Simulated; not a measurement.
Species: Rn3+. Configuration: [Hg] 6p3 (the NIST ground configuration). All-electron calculation, scalar-relativistic Kohn-Sham, PBE, spin-unpolarised, spherical densities, finite nucleus; Fermi nuclear charge, rms radius 5.6915 fm. Program: a radial shooting solver on a logarithmic mesh with Libxc functionals.

Unscreened Slater integrals over Kohn-Sham orbitals (cm^-1).

integral,value
"F0(6p,6p)",91391
"F2(6p,6p)",50333
"F0(6p,6s)",99384
"G1(6p,6s)",62727
"F0(6p,5d)",111100
"F2(6p,5d)",37218
"G1(6p,5d)",12652
"G3(6p,5d)",11518
"F0(6p,5p)",113990
"F2(6p,5p)",30472
"G0(6p,5p)",5300.2
"G2(6p,5p)",7274.2
"F0(6s,6s)",111180
"F0(6s,5d)",130710
"G2(6s,5d)",25079
"F0(6s,5p)",135330
"G1(6s,5p)",11378
"F0(5d,5d)",184830
"F2(5d,5d)",97760
"F4(5d,5d)",66029
"F0(5d,5p)",202120
"F2(5d,5p)",104410
"G1(5d,5p)",128880
"G3(5d,5p)",80844
"F0(5p,5p)",226600
"F2(5p,5p)",122470

Derived for the open shells (J is the average intra-shell exchange parameter used in DFT+U). 6p: J = F2/5 = 10070 cm^-1.

Timing: the run behind this needed 0.13 s (wall time) on one thread (processor not recorded).
